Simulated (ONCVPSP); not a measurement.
# Cutoff test, Cm, ONCV

- Element: Cm
- Generator: ONCVPSP 4.0.1
- Type: optimised norm-conserving Vanderbilt (ONCV)
- Functional: LDA (Perdew-Zunger)
- Relativity: scalar-relativistic
- Frozen core: [Xe] 4f14 5d10 5f7
- Valence charge: 11
- Reference configuration: 6s2 6p6 6d1 7s2
- Partial waves: 6s+7s: rc 2.35 bohr, ncon 4, nbas 7, qcut 4.8 1/bohr, 2 projectors; 6p: rc 2.40 bohr, ncon 4, nbas 7, qcut 5.6 1/bohr, 2 projectors, debl 1.4 Ha; 6d: rc 2.35 bohr, ncon 4, nbas 9, qcut 5.3 1/bohr, local
- Local potential: the d channel
- Core correction: polynomial model core, fcfact 0.3

Problem. For each optimised wave give the share of its norm inside rc, the residual kinetic energy above qcut (Ha) and the cutoffs (Ha) for errors of 10, 1, 0.1 and 0.01 mHa per electron.

Solution.

```json
{"wave": "6s", "norm inside rc": "0.978", "residual KE": "1.9e-05", "10 mHa": "4.8", "1 mHa": "8.3", "0.1 mHa": "10.3", "0.01 mHa": "15.2"}
{"wave": "7s", "norm inside rc": "0.105", "residual KE": "5.1e-05", "10 mHa": "2.9", "1 mHa": "8.4", "0.1 mHa": "11.0", "0.01 mHa": "23.9"}
{"wave": "6p", "norm inside rc": "0.891", "residual KE": "1.5e-06", "10 mHa": "4.2", "1 mHa": "9.4", "0.1 mHa": "12.3", "0.01 mHa": "14.1"}
{"wave": "p projector 2", "norm inside rc": "0.064", "residual KE": "4.3e-06", "10 mHa": "3.7", "1 mHa": "8.6", "0.1 mHa": "12.5", "0.01 mHa": "14.8"}
{"wave": "6d", "norm inside rc": "0.330", "residual KE": "2.2e-06", "10 mHa": "3.9", "1 mHa": "5.4", "0.1 mHa": "7.6", "0.01 mHa": "12.1"}
```

The occupied waves need 9.4 Ha and 12 Ha for 1 and 0.1 mHa. 1 of 4 tests not solved or not reliable.

Time and hardware: the ONCVPSP run behind this took 4.9 s of wall time on one thread (processor not recorded).
